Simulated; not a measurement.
The lawrencium ion Lr+, 102 electrons, occupied as [Rn] 5f14 7s1.5 6f0.5 (fractional occupations, a model configuration). Method: scalar-relativistic Kohn-Sham, OLYP, spin-polarised, spherical densities, finite nucleus; open shells are filled with parallel spins first (spin-orbit coupling, left out, can overturn this in heavy ions); Fermi nuclear charge, rms radius 5.95 fm (estimated from 0.836 A^(1/3) + 0.57 fm); computed with a radial shooting solver on a logarithmic mesh with Libxc functionals.

Normalised radial functions P(r) = r R(r), r in bohr:

```
   r/bohr * 6p down, o 7s up, + 7s down (the largest magnitude, 0.969, reaches the edge; | marks zero, & curves that meet)
0.0005824                             *&
0.0008282                             *&
 0.001178                             *&
 0.001674                             *&
 0.002381                             *&
 0.003385                             |&
 0.004814                             |&
 0.006845                             |&*
 0.009733                             |& *
  0.01384                             &   *
  0.01968                            &|    *
  0.02798                           & |    *
  0.03978                           & |  *
  0.05657                           * |&
  0.08044                       *     |  &
   0.1144                        *    | &
   0.1639                          &  |   *
   0.2331                         &   |         *
   0.3315                            *|  &
   0.4713               *             |    &
   0.6701                        * &  |
   0.9529                    &        |                 *
    1.355                            &|                          *
    1.927                             |            &    *
    2.739                             |      *          +o
    3.895                             |*           &
    5.539                             *    o+
    7.875                             *&
     11.2                             &
    15.92                             &
    22.64                             &
    32.19                             &
```

6p down: eigenvalue -40.454 eV, 4 radial nodes at r = 0.0510, 0.145, 0.327, 0.721 bohr, <r> = 1.49 bohr, 90 % of the charge inside 2.15 bohr. 7s up: eigenvalue -13.107 eV, 6 radial nodes at r = 0.0123, 0.0523, 0.135, 0.293, 0.608, 1.39 bohr, <r> = 3.09 bohr, 90 % of the charge inside 4.46 bohr. 7s down: eigenvalue -12.658 eV, 6 radial nodes at r = 0.0123, 0.0523, 0.135, 0.293, 0.608, 1.39 bohr, <r> = 3.14 bohr, 90 % of the charge inside 4.58 bohr.

The calculation behind this took 0.9 s on one thread (processor not recorded).
